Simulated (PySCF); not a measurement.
Geometry (Å), X unknown:
```csv
atom,x,y,z
X1,0.00,0.00,0.00
C2,-0.04,-0.01,2.22
H3,-0.53,0.90,2.61
H4,0.98,-0.05,2.63
H5,-0.59,-0.88,2.60
C6,0.03,0.01,-2.21
H7,0.58,0.88,-2.59
H8,-0.99,0.04,-2.62
H9,0.53,-0.89,-2.60
C10,1.93,-0.02,-0.01
O11,3.07,-0.03,-0.02
C12,-1.93,0.02,-0.01
O13,-3.07,0.03,-0.02
C14,0.02,1.93,0.02
O15,0.03,3.07,0.03
C16,-0.02,-1.93,0.01
O17,-0.03,-3.07,0.02
```

Total charge 0, multiplicity 1, PBE0-D3(BJ)/def2-SVP geometry.

GIAO shieldings of the other atoms, PBE0, x2c-TZVPall-2c with free s on X and pcSseg-1 elsewhere, two-component X2C with screened spin–orbit coupling, gas phase (PySCF).

```json
{"atoms": "O11/O13/O15/O17", "spin-free (ppm)": "-94.8", "with spin–orbit (ppm)": "-93.6"}
{"atoms": "C2/C6", "spin-free (ppm)": "210.1", "with spin–orbit (ppm)": "219.5"}
{"atoms": "C10/C12/C14/C16", "spin-free (ppm)": "-40.1", "with spin–orbit (ppm)": "-28.9"}
{"atoms": "H3/H4/H5/H7/H8/H9", "spin-free (ppm)": "31.51", "with spin–orbit (ppm)": "31.38"}
```

The difference holds spin–orbit coupling.

Task: What is X, and roughly what is its own shielding with spin–orbit coupling?

Result: X is ruthenium (Ru); σ = 907 ppm at X1. The compound is `[CH3][Ru]([CH3])(<-[C-]#[O+])(<-[C-]#[O+])(<-[C-]#[O+])<-[C-]#[O+]`, C6H6O4Ru.

Of two timed runs behind this (inputs of 17 atoms), the shorter needed 3.6 min of wall time and the longer 13 min, on one thread of Arm Neoverse V1. The hosts were shared, so the times are rough.
